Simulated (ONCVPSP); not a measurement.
## Building the ONCV potential for sulfur (PBE, scalar-relativistic).

The input file (ONCVPSP 4.0.1):

```
# ATOM AND REFERENCE CONFIGURATION
# atsym  z   nc   nv     iexc    psfile
  S 16.00    3    2        4      upf
#
#   n    l    f
    1    0    2.00
    2    0    2.00
    2    1    6.00
    3    0    2.00
    3    1    4.00
#
# PSEUDOPOTENTIAL AND OPTIMIZATION
# lmax
    1
#
#   l,   rc,      ep,       ncon, nbas, qcut
    0    1.15    0.00    4    7    6.90
    1    1.40    0.00    4    8    4.70
#
# LOCAL POTENTIAL
# lloc, lpopt,  rc(5),   dvloc0
    4    5    0.75   -1.00
#
# VANDERBILT-KLEINMAN-BYLANDER PROJECTORs
# l, nproj, debl
    0    1    3.10
    1    2    2.50
#
# MODEL CORE CHARGE
# icmod, fcfact, rcfact
    3    1.50    1.30
#
# LOG DERIVATIVE ANALYSIS
# epsh1, epsh2, depsh
   -2.00    5.00    0.02
#
# OUTPUT GRID
# rlmax, drl
    6.00    0.01
#
# TEST CONFIGURATIONS
# ncnf
    4
# nvcnf
#   n    l    f
    2
    3    0    2.00
    3    1    3.00
#
    2
    3    0    2.00
    3    1    2.00
#
    2
    3    0    2.00
    3    1    1.00
#
    2
    3    0    2.00
    3    1    0.00
#
```

Command:

```bash
oncvpsp.x < S.dat > S.out
```

The program printed (shortened: citation, most of the input echo, consistency checks and plot data are left out):

```
ONCVPSP  (Optimized Norm-Conservinng Vanderbilt PSeudopotential)
scalar-relativistic version 4.0.1

#   n    l    f        energy (Ha)
    1    0    2.00    -8.8416530E+01
    2    0    2.00    -7.7801439E+00
    2    1    6.00    -5.7514782E+00
    3    0    2.00    -6.3416348E-01
    3    1    4.00    -2.5756665E-01

Reference configufation results
  iterations    24
  all-electron total energy (Ha)   -3.99045897D+02

Begin loop to  construct optimized pseudo wave functions
and semi-local pseudopoentials for all angular momenta

Calculating optimized projector #   1

 for l=   0

    Fraction of norm inside rc  0.190852
    Optimizing pswf for qcut=   6.90 a_B^-1,  ecut=  23.79 Ha
    Residual kinetic energy error=  1.47D-03 Ha

    Energy error per electron        Cutoff
         Ha          eV             Ha
         0.01000     0.27211        8.55
         0.00100     0.02721       36.41
         0.00010     0.00272       88.82
         0.00001     0.00027      127.81

   Wellstate for l =  1  n =  5
     eigenvalue =   2.2424
     asymptotic potential =   2.7424
     half-point radius =  3.6429

Calculating optimized projector #   1

 for l=   1

    Fraction of norm inside rc  0.235144
    Optimizing pswf for qcut=   4.71 a_B^-1,  ecut=  11.09 Ha
    Residual kinetic energy error=  3.97D-04 Ha

    Energy error per electron        Cutoff
         Ha          eV             Ha
         0.01000     0.27211        4.02
         0.00100     0.02721        6.01
         0.00010     0.00272       23.02
         0.00001     0.00027       75.50

Calculating optimized projector #   2

 for l=   1

    Fraction of norm inside rc  0.100223
    Optimizing pswf for qcut=   4.71 a_B^-1,  ecut=  11.09 Ha
    Residual kinetic energy error=  1.90D-03 Ha

    Energy error per electron        Cutoff
         Ha          eV             Ha
         0.01000     0.27211        5.90
         0.00100     0.02721       33.47
         0.00010     0.00272      128.74
         0.00001     0.00027      147.83

Construct Vanderbilt / Kleinmman-Bylander projectors

B matrix Hermiticity error, ll=   1
   1   2   -1.1683E-04

  Orthonormal projector coefficients  7.8510E+00  1.7632E+00

Model core correction analysis
  based on d2Exc/dn_idn_j

d2excae - all-electron derivatives

   -3.565429D-02   -2.889825D-02
   -2.889905D-02   -2.683391D-02

d2excps - pseudofunction derivatives with no core correction

   -3.768298D-02   -3.024435D-02
   -3.024595D-02   -2.769402D-02

rms 2nd derivative error    1.456151E-03

rmatch, rhocmatch    0.9246    1.9244

Teter function model core charge with specified parameters

d2excps - pseudofunction derivatives with core correction

   -3.604722D-02   -2.932027D-02
   -2.932148D-02   -2.712308D-02

rms 2nd derivative error    3.855404E-04

Pseudoatom total energy  -10.098056

Diagnostic tests using Vanderbilt-Kleinman-Bylander pseudopotentials
  1 or more projectors used as specified by nproj input data

   l    rcore       rmatch      e in        delta e   norm test  slope test

   0   1.1537192   1.1887486  -0.6341635   0.0000009   1.0000064   0.9999919

   1   1.4055085   1.4481828  -0.2575667   0.0000018   1.0000306   1.0000114
   1   1.4055085   1.4481828   2.2424334   0.0000067   1.0002176   1.0002176

 Testing for bound ghosts
   n   l    E NL Schr. Eq   E Basis Diag.   E Cutoff

       0                       -1.705165     93.06  WARNING - GHOST(-)
   1   0       -0.634163       -0.595174     93.06

   2   1       -0.257565       -0.226995    152.12

 Testing for highly-localized positive-energy ghosts
       l    <radius>/rc     E Basis Diag.   E Cutoff

Test configuration 0

   n   l     f        eae           eps        diff
   1   0  2.0000  -88.41652986
   2   0  2.0000   -7.78014389
   2   1  6.0000   -5.75147815
   3   0  2.0000   -0.63416348   -0.63416258    8.98D-07
   3   1  4.0000   -0.25756665   -0.25756485    1.80D-06

    Total energies and differences
      AE_ref= -3.99045897D+02  AE_tst= -3.99045897D+02  dif=  0.00D+00
      PS_ref= -1.00980563D+01  PS_tst= -1.00980563D+01  dif=  3.55D-15
      PSP excitation error= -3.55D-15

Test configuration 1

   n   l     f        eae           eps        diff
   1   0  2.0000  -88.85691563
   2   0  2.0000   -8.21160838
   2   1  6.0000   -6.18387562
   3   0  2.0000   -1.01539259   -1.01556910   -1.77D-04
   3   1  3.0000   -0.61723853   -0.61735434   -1.16D-04

    Total energies and differences
      AE_ref= -3.99045897D+02  AE_tst= -3.98613400D+02  dif=  4.32D-01
      PS_ref= -1.00980563D+01  PS_tst= -9.66547939D+00  dif=  4.33D-01
      PSP excitation error= -8.00D-05

Test configuration 2

   n   l     f        eae           eps        diff
   1   0  2.0000  -89.38912480
   2   0  2.0000   -8.72563029
   2   1  6.0000   -6.69971000
   3   0  2.0000   -1.44776377   -1.44807853   -3.15D-04
   3   1  2.0000   -1.02822291   -1.02849579   -2.73D-04

    Total energies and differences
      AE_ref= -3.99045897D+02  AE_tst= -3.97794495D+02  dif=  1.25D+00
      PS_ref= -1.00980563D+01  PS_tst= -8.84632481D+00  dif=  1.25D+00
      PSP excitation error= -3.30D-04

Test configuration 3

   n   l     f        eae           eps        diff
   1   0  2.0000  -90.00433218
   2   0  2.0000   -9.31180095
   2   1  6.0000   -7.28871568
   3   0  2.0000   -1.91986780   -1.91989307   -2.53D-05
   3   1  1.0000   -1.48007002   -1.48033423   -2.64D-04

    Total energies and differences
      AE_ref= -3.99045897D+02  AE_tst= -3.96543479D+02  dif=  2.50D+00
      PS_ref= -1.00980563D+01  PS_tst= -7.59493732D+00  dif=  2.50D+00
      PSP excitation error= -7.02D-04

Test configuration 4

   n   l     f        eae           eps        diff
   1   0  2.0000  -90.69763880
   2   0  2.0000   -9.96383890
   2   1  6.0000   -7.94475087
   3   0  2.0000   -2.42275416   -2.42117541    1.58D-03

    Total energies and differences
      AE_ref= -3.99045897D+02  AE_tst= -3.94823714D+02  dif=  4.22D+00
      PS_ref= -1.00980563D+01  PS_tst= -5.87507613D+00  dif=  4.22D+00
      PSP excitation error= -7.98D-04
```

Note: ghosts flagged at negative energy: s at -46.4 eV; no localised positive-energy state flagged. A true bound ghost makes a file unfit for plane-wave use.

The run took about 2.6 s on one core of a shared server CPU.
